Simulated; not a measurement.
Stretching the O6–H7 bond in AlH5O2 (SMILES O.[OH][AlH2]) (multiplicity 1 held, fragments rigid). Energies count from the point at 0.975 Å.
Geometry at that point (charge 0, multiplicity 1):
```xyz
8

Al     0.6369    -0.3381    -0.2165
H      1.1816    -1.6142     0.5474
H      1.6371     0.6731    -0.9246
O     -0.9788    -0.4324    -0.8683
H     -1.4064    -1.2539    -1.1093
O     -0.1270     0.9155     1.1627
H     -1.0434     0.9007     0.8291
H      0.1975     1.8242     1.1170
```

R- and RO- levels are restricted; in cc, def2 and unpolarised 6-31G sets they are followed outwards from rest. Active spaces are followed from a long bond inwards. Levels need not reach the same state.

Frozen-core correlation.

Run with an electronic-structure code.

Energies in kJ/mol.

```csv
R (Å),R-MP2/cc-pV(D+d)Z,R-CCSD(T)/cc-pV(D+d)Z,"SC-NEVPT2 on CASSCF(4,3)/cc-pV(D+d)Z","FIC-MRCISD+Q on CASSCF(4,3)/cc-pV(D+d)Z"
0.780,150,150,158,149
0.878,30,30,37,29
0.975,0,0,0,0
1.073,18,17,14,18
1.170,58,58,53,59
1.317,137,135,131,137
1.463,217,214,213,218
1.707,338,330,340,338
1.951,437,418,440,431
2.243,530,479,512,498
2.633,622,370,538,525
3.121,684,-386,540,527
```

Doubts at one or more of the structures used: a restricted determinant that unrestricted orbitals would lower (R-MP2/cc-pV(D+d)Z, R-CCSD(T)/cc-pV(D+d)Z); T1 above 0.05 (R-CCSD(T)/cc-pV(D+d)Z); other coupled-cluster roots lie near (R-CCSD(T)/cc-pV(D+d)Z); active orbitals that take no part (SC-NEVPT2 on CASSCF(4,3)/cc-pV(D+d)Z, FIC-MRCISD+Q on CASSCF(4,3)/cc-pV(D+d)Z).
